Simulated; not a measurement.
Species: Cm12+. Configuration: [Xe] 4f14 5d10 5f2 6s1 6p2 6f1 (not the ground configuration). Method: scalar-relativistic Kohn-Sham, LDA (Slater exchange, VWN5 correlation), spin-unpolarised, spherical densities, point nucleus; computed with a radial shooting solver on a logarithmic mesh with Libxc functionals.

Normalised radial functions P(r) = r R(r), r in bohr:

r,5d,6s,5f
0.001717,0.0001,0.1245,0.0000
0.001983,0.0002,0.1332,0.0000
0.002309,0.0003,0.1421,0.0000
0.002688,0.0005,0.1504,0.0000
0.003104,0.0007,0.1572,0.0000
0.003613,0.0010,0.1628,0.0000
0.004173,0.0015,0.1660,0.0000
0.004858,0.0022,0.1663,0.0000
0.005656,0.0033,0.1626,0.0000
0.006531,0.0048,0.1544,0.0000
0.007604,0.0070,0.1399,0.0001
0.008781,0.0101,0.1196,0.0001
0.01022,0.0148,0.0905,0.0002
0.0119,0.0216,0.0531,0.0004
0.01374,0.0306,0.0104,0.0007
0.016,0.0438,-0.0413,0.0011
0.01848,0.0610,-0.0941,0.0019
0.02151,0.0855,-0.1498,0.0032
0.02504,0.1181,-0.1992,0.0053
0.02892,0.1578,-0.2333,0.0085
0.03367,0.2099,-0.2471,0.0139
0.03889,0.2691,-0.2314,0.0219
0.04527,0.3397,-0.1787,0.0346
0.0527,0.4140,-0.0878,0.0537
0.06086,0.4794,0.0265,0.0799
0.07085,0.5302,0.1594,0.1184
0.08249,0.5452,0.2764,0.1706
0.09526,0.5085,0.3403,0.2340
0.1109,0.4006,0.3269,0.3151
0.1281,0.2265,0.2224,0.4014
0.1491,-0.0233,0.0266,0.4941
0.1736,-0.3078,-0.2091,0.5738
0.2005,-0.5583,-0.3979,0.6195
0.2334,-0.7346,-0.4781,0.6152
0.2695,-0.7590,-0.3897,0.5443
0.3138,-0.5968,-0.1264,0.3883
0.3653,-0.2494,0.2330,0.1514
0.4218,0.1953,0.5378,-0.1301
0.4911,0.6879,0.6831,-0.4536
0.5672,1.0732,0.5733,-0.7433
0.6603,1.3061,0.2058,-0.9847
0.7686,1.3247,-0.3065,-1.1223
0.8877,1.1696,-0.7686,-1.1403
1.033,0.8953,-1.0816,-1.0467
1.193,0.6103,-1.1432,-0.8766
1.389,0.3519,-0.9849,-0.6526
1.617,0.1718,-0.6996,-0.4296
1.868,0.0733,-0.4228,-0.2540
2.175,0.0242,-0.2030,-0.1246
2.511,0.0067,-0.0820,-0.0533
2.924,0.0013,-0.0245,-0.0176
3.404,0.0002,-0.0054,-0.0045
3.931,0.0000,-0.0010,-0.0009
4.576,0.0000,-0.0001,-0.0001
5.285,0.0000,0.0000,0.0000
6.153,0.0000,0.0000,0.0000

5d: eigenvalue -321.52 eV, 2 radial nodes at r = 0.147, 0.397 bohr, <r> = 0.776 bohr, 90 % of the charge inside 1.12 bohr. 6s: eigenvalue -235.37 eV, 5 radial nodes at r = 0.0142, 0.0590, 0.152, 0.332, 0.704 bohr, <r> = 1.19 bohr, 90 % of the charge inside 1.65 bohr. 5f: eigenvalue -196.43 eV, 1 radial node at r = 0.396 bohr, <r> = 0.953 bohr, 90 % of the charge inside 1.41 bohr.

The calculation behind this took 0.2 s of wall time on one thread (processor not recorded).
